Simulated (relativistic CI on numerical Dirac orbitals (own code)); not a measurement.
## U IV: what numerical and physical settings do to a radial Dirac CI calculation

Reference input:

```
atom U  Z=92  charge=3  electrons=89
nucleus A=238  rms_radius_fm=5.8571
hamiltonian dirac-coulomb  breit=on  qed=on  c_scale=1
orbitals kli  potential=per-configuration
slater_scale 1
correlation none
mixing on
grid step=0.0125 r_max=80.9
scf mixing=0.4 start=green max_iterations=150 tolerance=2e-08 node_fill=0.05
configurations
  [Rn] 5f3
  [Rn] 5f2 6d
  [Rn] 5f 6d2
  [Rn] 5f2 7s
  [Rn] 5f2 7p
end
```

Computed lowest total energy -27987.04495 Ha, first excitation 4072.2 cm⁻¹, 64 SCF steps. Runs with settings changed; * marks those that are bad on purpose (the QED terms keep the true α when c is scaled):

```tsv
Changed	Outcome	Lowest level	ΔE (Ha)	First excitation (cm⁻¹)	SCF steps	Message
QED terms off, node fill of the KLI weights 0.2, speed of light × 2	converged	5f³ ⁴I°9/2	1840	1126.4	63	
node fill of the KLI weights 0, Slater scale 1.2	converged	5f³ ⁴I°9/2	0.00113	3896.1	64	
speed of light × 2, start potential thomas-fermi	converged	5f³ ⁴I°9/2	1860	1081.3	59	
configuration list: repeat *	refused				0	a configuration is listed twice
```

With so few configurations and no correlation, terms lie too far apart (by 10 to 50 % near neutrality), their order can be wrong, and levels of other configurations are missing.
